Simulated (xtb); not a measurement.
xtb input (GFN2-xTB):

```bash
xtb mol.xyz --gfn 2 --ohess tight --chrg -1 --uhf 1
```
mol.xyz:
```
3

Ge    -0.03174637     0.00095576     0.78613548
F      0.66786340     1.17579991    -0.37944932
F     -0.66343351    -1.11312535    -0.37437813
```

Output:

```
-----------------------------------------------------------
     |                   =====================                   |
     |                           x T B                           |
     |                   =====================                   |
     |                         S. Grimme                         |
     |          Mulliken Center for Theoretical Chemistry        |
     |                    University of Bonn                     |
      -----------------------------------------------------------

   xtb is free software: you can redistribute it and/or modify it under
   the terms of the GNU Lesser General Public License as published by
   the Free Software Foundation, either version 3 of the License, or
   (at your option) any later version.

   xtb is distributed in the hope that it will be useful,
   but WITHOUT ANY WARRANTY; without even the implied warranty of
   MERCHANTABILITY or FITNESS FOR A PARTICULAR PURPOSE.  See the
   GNU Lesser General Public License for more details.

   Cite this work as:
   * C. Bannwarth, E. Caldeweyher, S. Ehlert, A. Hansen, P. Pracht,
     J. Seibert, S. Spicher, S. Grimme, WIREs Comput. Mol. Sci., 2020, 11,
     e01493. DOI: 10.1002/wcms.1493

   for GFN2-xTB:
   * C. Bannwarth, S. Ehlert and S. Grimme., J. Chem. Theory Comput., 2019,
     15, 1652-1671. DOI: 10.1021/acs.jctc.8b01176
   for GFN1-xTB:
   * S. Grimme, C. Bannwarth, P. Shushkov, J. Chem. Theory Comput., 2017,
     13, 1989-2009. DOI: 10.1021/acs.jctc.7b00118
   for GFN0-xTB:
   * P. Pracht, E. Caldeweyher, S. Ehlert, S. Grimme, ChemRxiv, 2019, preprint.
     DOI: 10.26434/chemrxiv.8326202.v1
   for GFN-FF:
   * S. Spicher and S. Grimme, Angew. Chem. Int. Ed., 2020, 59, 15665-15673.
     DOI: 10.1002/anie.202004239

   for ALPB and GBSA implicit solvation:
   * S. Ehlert, M. Stahn, S. Spicher, S. Grimme, J. Chem. Theory Comput.,
     2021, 17, 4250-4261. DOI: 10.1021/acs.jctc.1c00471

   for ddCOSMO and CPCM-X implicit solvation:
   * M. Stahn, S. Ehlert, S. Grimme, J. Phys. Chem. A,
     2023, XX, XXXX-XXXX. DOI: 10.1021/acs.jpca.3c04382

   for DFT-D4:
   * E. Caldeweyher, C. Bannwarth and S. Grimme, J. Chem. Phys., 2017,
     147, 034112. DOI: 10.1063/1.4993215
   * E. Caldeweyher, S. Ehlert, A. Hansen, H. Neugebauer, S. Spicher,
     C. Bannwarth and S. Grimme, J. Chem. Phys., 2019, 150, 154122.
     DOI: 10.1063/1.5090222
   * E. Caldeweyher, J.-M. Mewes, S. Ehlert and S. Grimme, Phys. Chem. Chem. Phys.
     2020, 22, 8499-8512. DOI: 10.1039/D0CP00502A

   for sTDA-xTB:
   * S. Grimme and C. Bannwarth, J. Chem. Phys., 2016, 145, 054103.
     DOI: 10.1063/1.4959605

   in the mass-spec context:
   * V. Asgeirsson, C. Bauer and S. Grimme, Chem. Sci., 2017, 8, 4879.
[...]
     1  32 Ge   1.503 --     3 F    0.752     2 F    0.751
     2   9 F    0.758 --     1 Ge   0.751
     3   9 F    0.759 --     1 Ge   0.752
 ---------------------------------------------------------------------------

Topologies differ in total number of bonds
Writing topology from bond orders to xtbtopo.mol

molecular dipole:
                 x           y           z       tot (Debye)
 q only:        0.003      -0.039       1.043
   full:        0.003      -0.039       1.034       2.629
molecular quadrupole (traceless):
                xx          xy          yy          xz          yz          zz
 q only:        1.705      -8.637      -8.127      -0.063      -0.008       6.422
  q+dip:        1.851      -8.902      -8.282      -0.061      -0.013       6.432
   full:        1.182      -8.944      -9.000      -0.087      -0.008       7.819

           -------------------------------------------------
          |                Geometry Summary                 |
           -------------------------------------------------

      molecular mass/u    :      110.6243565
   center of mass at/Å    :       -0.0137364       0.0219713       0.3730468
  moments of inertia/u·Å² :        0.3134984E+02   0.1206357E+03   0.1519855E+03
rotational constants/cm⁻¹ :        0.5377262E+00   0.1397400E+00   0.1109160E+00

           -------------------------------------------------
          |               Frequency Printout                |
           -------------------------------------------------
 projected vibrational frequencies (cm⁻¹)
eigval :       -0.00    -0.00    -0.00     0.00     0.00     0.00
eigval :       89.44   280.59   347.93
 reduced masses (amu)
   1: 38.40   2: 54.49   3: 38.30   4: 63.06   5: 24.20   6: 23.39   7: 28.33   8: 33.62
   9: 28.09
 IR intensities (km·mol⁻¹)
   1:  1.62   2:  6.23   3: 10.17   4:  3.97   5:  8.73   6: 27.46   7: 10.30   8:245.51
   9:102.79
 Raman intensities (Ä⁴*amu⁻¹)
   1:  0.00   2:  0.00   3:  0.00   4:  0.00   5:  0.00   6:  0.00   7:  0.00   8:  0.00
   9:  0.00
 output can be read by thermo (or use thermo option).
 writing <g98.out> molden fake output.
 recommended (thermochemical) frequency scaling factor: 1.0
           -------------------------------------------------
          |             Thermodynamic Functions             |
           -------------------------------------------------

c2v symmetry found (for desy threshold:  0.10E+00) used in thermo

          ...................................................
          :                      SETUP                      :
          :.................................................:
          :  # frequencies                           3      :
          :  # imaginary freq.                       0      :
          :  linear?                             false      :
          :  only rotor calc.                    false      :
          :  symmetry                              c2v      :
          :  rotational number                       2      :
          :  scaling factor                  1.0000000      :
          :  rotor cutoff                   50.0000000 cm⁻¹ :
          :  imag. cutoff                  -20.0000000 cm⁻¹ :
          :.................................................:

    mode    ω/cm⁻¹     T·S(HO)/kcal·mol⁻¹    T·S(FR)/kcal·mol⁻¹   T·S(vib)
   ------------------------------------------------------------------------
       1     89.44    -1.09487 ( 91.10%)    -0.88371 (  8.90%)    -1.07608
       2    280.59    -0.45619 ( 99.90%)    -0.54539 (  0.10%)    -0.45627
   ------------------------------------------------------------------------

   temp. (K)  partition function   enthalpy   heat capacity  entropy
                                   cal/mol     cal/K/mol   cal/K/mol   J/K/mol
 298.15  VIB   4.73                  981.197      5.159      6.315
         ROT  0.290E+05              888.752      2.981     23.397
         INT  0.137E+06             1869.949      8.140     29.713
         TR   0.113E+28             1481.254      4.968     40.001
         TOT                        3351.2033    13.1082    69.7135   291.6812
Note: The following floating-point exceptions are signalling: IEEE_DENORMAL
normal termination of xtb

       T/K    H(0)-H(T)+PV         H(T)/Eh          T*S/Eh         G(T)/Eh
   ------------------------------------------------------------------------
    298.15    0.534048E-02    0.697613E-02    0.331231E-01   -0.261470E-01
   ------------------------------------------------------------------------

         :::::::::::::::::::::::::::::::::::::::::::::::::::::
         ::                  THERMODYNAMIC                  ::
         :::::::::::::::::::::::::::::::::::::::::::::::::::::
         :: total free energy         -11.708662962308 Eh   ::
         ::.................................................::
         :: total energy              -11.682515974007 Eh   ::
         :: zero point energy           0.001635652459 Eh   ::
         :: G(RRHO) w/o ZPVE           -0.027782640759 Eh   ::
         :: G(RRHO) contrib.           -0.026146988301 Eh   ::
         :::::::::::::::::::::::::::::::::::::::::::::::::::::

optimized geometry written to: xtbopt.xyz

           -------------------------------------------------
          | TOTAL ENERGY              -11.682515974007 Eh   |
          | TOTAL ENTHALPY            -11.675539839146 Eh   |
          | TOTAL FREE ENERGY         -11.708662962308 Eh   |
          | GRADIENT NORM               0.000106592454 Eh/α |
          | HOMO-LUMO GAP               1.359398338562 eV   |
           -------------------------------------------------

------------------------------------------------------------------------
------------------------------------------------------------------------
 total:
 SCF:
 ANC optimizer:
 analytical hessian:
```
